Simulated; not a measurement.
Input (B2GP-PLYP/def2-TZVPD):

Input:
```yaml
crystal:
  periodic: [false, false, false]
  atoms:
    - {symbol: Sn, position_ang: [-0.00000000, -0.00000000, -0.03502570]}
    - {symbol: H, position_ang: [0.00000000, 0.00000000, 1.75128499]}
basis:
  gaussian:
    orbitals: def2-TZVPD
hamiltonian:
  xc: {name: B2GP-PLYP}
magnetization: {spin_polarized: true, initial_magnetization: 1}
correlation: {electrons: outside_noble_gas}
```

Output:

```
WARN dft: RAYON_NUM_THREADS=1 ignored (pool sized by the plan → 1); use --threads N
Functional definition: B2GP-PLYP
integrals: 0.02 GiB planned
591 factors; integrals over basis functions are off by at most 8.1e-4 eV
mean field: 0.19 GiB planned
mean field evaluation 1: about -5835.6751 eV, gradient 5.1e0 eV
mean field evaluation 2: about -5835.6779 eV, gradient 5.1e0 eV
mean field evaluation 4: about -5835.9458 eV, gradient 7.7e-1 eV
mean field evaluation 8: about -5835.9506 eV, gradient 2.2e-2 eV
mean field evaluation 16: about -5835.9506 eV, gradient 1.4e-4 eV
mean field -5835.95057146 eV, -214.4672277517 hartree, gradient 4.5e-6 eV, S^2 0.756811; 2 other end points of the search recorded, 0 dependent functions left out
9 core orbitals not correlated
reference -5835.95065601 eV, -214.4672308590 hartree; 3, 2 occupied and 53, 54 virtual orbitals, 591 factors
second order -2.12788845 eV of doubles, -0.00000000 eV of singles
Total energy: -5836.71669586 eV, -214.4953823040 hartree
```
